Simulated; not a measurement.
Reaction (formal exchange of groups at a Ti–C bond): `C#[C][Ti]([Cl])([Cl])[Cl]` + `CCOCN` → `[NH2][Ti]([Cl])([Cl])[Cl]` + `C#CCOCC`

Calculated with an electronic-structure code (gas phase, PBE0-D4/def2-TZVP geometries, no zero-point term in ΔE). CBS: MP2 limit from def2 TZ/QZ plus the TZ coupled-cluster correction, frozen cores. Functionals use def2-TZVPP. B3LYP here is the variant with VWN-RPA as its local correlation; programs differ in this. For Ti outer-core shells are correlated without core-valence functions, which leaves a few kJ/mol of doubt a bond. Scalar relativity is left out up to krypton. Each species was taken in one conformer, which may not be the lowest.

```tsv
level	ΔE (eV)
PBE-D4	-0.77
B3LYP-D4	-0.80
ωB97X-V	-0.85
r2SCAN	-0.78
SCS-MP2/def2-TZVPP	-0.74
CCSD/def2-TZVPP	-0.78
HF/def2-QZVPP	-0.79
HF/CBS(def2)	-0.79
```

Q: What does CCSD(T)/CBS give? (An estimate is asked.)

A: The calculation gave: -0.80 eV. The listed levels differ from it by 0.03, 0.00, -0.05, 0.02, 0.06, 0.02, 0.01, 0.01 eV.

Largest T1 diagnostic among the species: 0.025, so the coupled-cluster value is less sure than usual.

From PBE to PBE0 (25 % exact exchange), in def2-TZVPP and without D4, ΔE moves by −0.04 eV.

CCSD(T)/CBS has its own doubt, a few kJ/mol and more with outer-core shells, so smaller differences from it don't rank the levels.

Wall-clock times of runs on species here (7 to 14 atoms): PBE-D4/def2-TZVPP single point (4 runs), 2.6 to 4.2 s each; B3LYP-D4/def2-TZVPP single point (4 runs), 4.9 to 10 s each; PBE0-D4/def2-TZVP relaxation (4 runs), 19 to 39 s each; CCSD(T)/def2-TZVPP single point (4 runs), 4.8 to 13 min each. They ran on 4 threads of Arm Neoverse V1 (where recorded). Some hosts were shared, so the times are rough. The program was a development build.
